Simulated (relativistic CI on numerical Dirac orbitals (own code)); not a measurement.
Forbidden transitions in No⁴⁸⁺

Computed by Dirac-Coulomb-Breit CI, orbitals from a KLI potential per configuration, a model potential for QED, unscaled Slater integrals (own radial code, finite nucleus).

Configurations in the expansion (outside the closed core [Ar] 3d10 4p6): 4s2 4d10 4f8, 4s2 4d9 4f9, 4s2 4d8 4f10, 4s2 4d10 4f7 5s, 4s2 4d10 4f6 5s2, 4s 4d10 4f9, 4s2 4d10 4f7 6s, 4d10 4f10, 4s2 4d10 4f7 7s, 4s 4d10 4f7 5s2. Levels of other configurations are missing.

| λ vac (nm) | Lower | Upper | Type | A (s⁻¹) | log gf |
| --- | --- | --- | --- | --- | --- |
| 42.179 | 4s2 4d10 4f8 5G_6 [1] | 4s2 4d10 4f8 3H_5 [16] | M1 | 5.76e+04 | -4.77 |
| 43.905 | 4s2 4d10 4f8 3P_2 [3] | 4s2 4d10 4f8 3F_2 [25] | M1 | 7.99e+04 | -4.94 |
| 44.825 | 4s2 4d10 4f8 3F_4 [2] | 4s2 4d10 4f8 3H_5 [16] | M1 | 5.26e+04 | -4.76 |
| 45.023 | 4s2 4d10 4f8 5G_6 [1] | 4s2 4d10 4f8 3G_5 [13] | M1 | 7.51e+04 | -4.60 |
| 49.451 | 4s2 4d10 4f8 5G_6 [1] | 4s2 4d10 4f8 3I_7 [11] | M1 | 5.40e+04 | -4.53 |
| 49.827 | 4s2 4d10 4f8 7F_5 [5] | 4s2 4d10 4f8 7F_5 [35] | M1 | 1.28e+05 | -4.28 |
| 51.162 | 4s2 4d10 4f8 7F_6 [6] | 4s2 4d10 4f8 3I_6 [37] | M1 | 3.00e+04 | -4.81 |
| 51.986 | 4s2 4d10 4f8 7F_6 [6] | 4s2 4d10 4f8 7F_5 [35] | M1 | 5.83e+04 | -4.59 |
| 53.420 | 4s2 4d10 4f8 3P_2 [3] | 4s2 4d10 4f8 3F_2 [18] | M1 | 5.52e+04 | -4.93 |
| 54.620 | 4s2 4d10 4f8 7F_6 [6] | 4s2 4d10 4f8 7F_6 [34] | M1 | 2.44e+05 | -3.85 |
| 57.042 | 4s2 4d10 4f8 7F_3 [7] | 4s2 4d10 4f8 7F_2 [33] | M1 | 2.31e+05 | -4.25 |
| 57.205 | 4s2 4d10 4f8 3F_4 [2] | 4s2 4d10 4f8 5D_4 [8] | M1 | 1.31e+05 | -4.24 |
| 58.236 | 4s2 4d10 4f8 7F_5 [5] | 4s2 4d10 4f8 7F_4 [30] | M1 | 2.03e+05 | -4.03 |
| 62.375 | 4s2 4d10 4f8 5D_4 [8] | 4s2 4d10 4f8 7F_5 [35] | M1 | 4.32e+04 | -4.56 |
| 63.789 | 4s2 4d10 4f8 5G_6 [1] | 4s2 4d10 4f8 7F_6 [6] | M1 | 1.43e+05 | -3.95 |
| 63.918 | 4s2 4d10 4f8 7F_3 [7] | 4s2 4d10 4f8 7F_4 [30] | M1 | 6.20e+04 | -4.47 |
| 66.799 | 4s2 4d10 4f8 3F_4 [2] | 4s2 4d10 4f8 7F_3 [7] | M1 | 1.24e+05 | -4.24 |
| 67.371 | 4s2 4d10 4f8 5G_6 [1] | 4s2 4d10 4f8 7F_5 [5] | M1 | 8.13e+04 | -4.22 |
| 74.384 | 4s2 4d10 4f8 3F_4 [2] | 4s2 4d10 4f8 7F_5 [5] | M1 | 3.17e+04 | -4.54 |
| 76.673 | 4s2 4d10 4f8 3P_2 [3] | 4s2 4d10 4f8 5D_1 [9] | M1 | 1.10e+05 | -4.54 |

Terms are leading LS components. Brackets give the number of a level in order of energy, since labels repeat. The list gives strong lines, with weight on those to low levels, among the lowest 400 of 9810 levels, so that lines to higher ones, which can be the strongest, are missing. Levels whose partners in the same complex of configurations lie outside the list can be far off, and so can their lines. Rates are taken at the computed energies, electric ones in the length gauge.

At this charge energies of transitions that change n are usually good to better than 1 %, and those within a shell (Δn = 0) to a few per cent.

LS names give the leading component of a level, which can be under half, so a name can repeat, a term be missing and a line seem to break the LS rules.

Time and hardware: the calculation behind this took 17 s on one thread (processor not recorded).
